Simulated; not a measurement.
Isolated molecules relaxed with PBE0-D4/def2-TZVP; ΔE leaves out vibrations. CBS: MP2 limit from def2 TZ/QZ plus the TZ coupled-cluster correction, frozen cores. Functionals use def2-TZVPP. B3LYP here is the variant with VWN-RPA as its local correlation; programs differ in this. One conformer a species, not always the lowest.

Consider the cleavage of the Si–Si bond: `OC(F)[SiH2][SiH3]` + `OB[SiH3]` → `[SiH3]BO[SiH3]` + `OC(F)[SiH3]`.

`OC(F)[SiH2][SiH3]`:

Cartesian coordinates in Å:
```
O -0.599 0.459 2.463
C -0.762 0.458 1.097
F -0.688 1.767 0.606
Si 0.634 -0.581 0.289
Si 0.571 -0.268 -2.029
H -1.378 0.842 2.881
H -1.761 0.104 0.806
H 1.932 -0.146 0.866
H 0.390 -2.008 0.631
H -0.799 -0.552 -2.538
H 1.522 -1.201 -2.691
H 0.938 1.127 -2.381
```

`OB[SiH3]`:

Cartesian coordinates in Å:
```
O 1.607 0.739 0.484
B 0.679 0.334 -0.410
Si -1.045 -0.502 0.253
H 2.390 1.123 0.079
H 0.894 0.480 -1.588
H -1.189 -1.872 -0.319
H -2.207 0.296 -0.234
H -1.130 -0.600 1.735
```

`[SiH3]BO[SiH3]`:

```xyz
11

Si    1.342   -0.220   -1.860
B    -0.177    0.145   -0.563
O    -0.028   -0.097    0.755
Si   -1.056    0.090    2.047
H     2.569   -0.754   -1.208
H     1.700    1.036   -2.581
H     0.894   -1.200   -2.893
H    -1.233    0.584   -0.956
H    -1.232   -1.237    2.680
H    -2.360    0.624    1.580
H    -0.419    1.029    2.999
```

`OC(F)[SiH3]`:

Cartesian coordinates in Å:
```
O 0.032 0.363 1.588
C 0.141 -0.490 0.512
F 1.438 -1.006 0.440
Si -0.221 0.486 -1.092
H 0.066 -0.144 2.407
H -0.508 -1.371 0.623
H 0.697 1.646 -1.165
H -0.009 -0.423 -2.246
H -1.635 0.939 -1.067
```

Task: Is it downhill or uphill in electronic energy at CCSD(T)/CBS, and by how much? (An estimate is asked.)

Result: The calculation gave: Downhill: ΔE = -79.5 kJ/mol.

Task: What do these levels give: r2SCAN-D4, B3LYP-D4, ωB97X-V, ωB97M-V, r2SCAN, MP2/def2-TZVPP, CCSD/def2-TZVPP, CCSD(T)/def2-TZVPP, HF/def2-QZVPP, MP2/def2-QZVPP, SCS-MP2/def2-QZVPP, MP2/CBS(def2)? (An estimate is asked.)

Result: the program gave: r2SCAN-D4 -70.9, B3LYP-D4 -79.4, ωB97X-V -75.9, ωB97M-V -80.3, r2SCAN -71.2, MP2/def2-TZVPP -86.3, CCSD/def2-TZVPP -82.7, CCSD(T)/def2-TZVPP -79.0, HF/def2-QZVPP -109.4, MP2/def2-QZVPP -87.5, SCS-MP2/def2-QZVPP -92.5, MP2/CBS(def2) -86.8 kJ/mol.

Largest T1 diagnostic among the species: 0.014.

In def2-TZVPP, CCSD(T) changes the Hartree–Fock value by +28.0 kJ/mol (the triples alone add +3.6 kJ/mol) and MP2 changes it by +20.7 kJ/mol. From PBE to PBE0 (25 % exact exchange), in def2-TZVPP and without D4, ΔE moves by −7.8 kJ/mol.

Wall times of runs on species here (8 to 12 atoms): PBE0-D4/def2-TZVPP single point (4 runs), 1.9 to 4.3 s each on 2 to 4 threads; r2SCAN-D4/def2-TZVPP single point (4 runs), 3.8 to 7 s each on 2 to 4 threads; B97M-V/def2-TZVPP single point (3 runs), 7 to 14 s each on 2 threads; wB97M-V/def2-TZVPP single point (4 runs), 8 to 18 s each on 2 to 4 threads; PBE0-D4/def2-TZVP relaxation (4 runs), 19 s to 2 min each on 2 to 4 threads; CCSD(T)/def2-TZVPP single point (4 runs), 23 s to 9.7 min each on 2 to 4 threads. They ran on Arm Neoverse V1 or Arm Neoverse V2. The hosts were shared, and the program was a development build.
